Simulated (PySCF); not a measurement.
MP2, SCS-MP2 and SOS-MP2 from spin components

System: boron monoxide dimer (B$_{2}$O$_{2}$), singlet, at a GFN2-xTB geometry. Level: PySCF with MP2/3-21G. Sums are taken with unrounded values, so a last digit can differ.

Input for PySCF:
```python
from pyscf import gto, scf, mp

mol = gto.Mole()
mol.atom = '''
    O    -0.000000   -0.000000   -1.997373
    B    -0.000000   -0.000000   -0.809405
    B     0.000000    0.000000    0.809405
    O     0.000000    0.000000    1.997373
'''
mol.basis = '3-21g'
mol.charge = 0
mol.spin = 0
mol.verbose = 3
mol.build()

mf = scf.RHF(mol)
mf.kernel()

pt = mp.MP2(mf)
pt.kernel()
print('E(MP2) = %.10f' % pt.e_tot)
```

It gave an SCF energy of -198.083103 Eh, a same-spin correlation energy of -0.104724 Eh and an opposite-spin one of -0.279488 Eh.

Q: Work out the MP2, SCS-MP2 (6/5 and 1/3) and SOS-MP2 (1.3 and 0) correlation and total energies.

A: MP2: -0.279488 + (-0.104724) = -0.384212 Eh, total -198.467315 Eh, as the program printed. SCS-MP2: 1.2 × (-0.279488) + (-0.104724)/3 = -0.370294 Eh, total -198.453396 Eh. SOS-MP2: 1.3 × (-0.279488) = -0.363335 Eh, total -198.446437 Eh. Opposite spins carry 73 % of the MP2 correlation; same-spin pairs are already kept apart by exchange.
